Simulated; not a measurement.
Reaction (substitution at a C–Si bond): `CC(C)[SiH3]` + `NB(F)Cl` → `CC(C)NB(F)Cl` + SiH₄

Calculated with an electronic-structure code (gas phase, PBE0-D4/def2-TZVP geometries, no zero-point term in ΔE). CCSD(T)/CBS adds triple-zeta CCSD(T) − MP2 to the extrapolated MP2 energy (def2 sets, frozen cores). This one scheme is used for every species. One conformer a species, not always the lowest.

| level | ΔE (eV) |
| --- | --- |
| SCS-MP2/def2-TZVPP | 0.38 |
| CCSD/def2-TZVPP | 0.38 |

(1) What does CCSD(T)/CBS give? (Estimate.)

Largest T1 diagnostic among the species: 0.011.

## Answers

(1) Computed: +0.41 eV. The listed levels differ from it by -0.03, -0.03 eV.

CCSD(T)/CBS has its own doubt, a few kJ/mol and more with outer-core shells, so smaller differences from it don't rank the levels.

Wall-clock times of runs on species here: PBE0-D4/def2-TZVP vibrational analysis (3 runs), 9 s to 2.5 min each. They ran on 2 to 4 threads of AMD EPYC 7B13 (where recorded). Some shared hosts; development build.
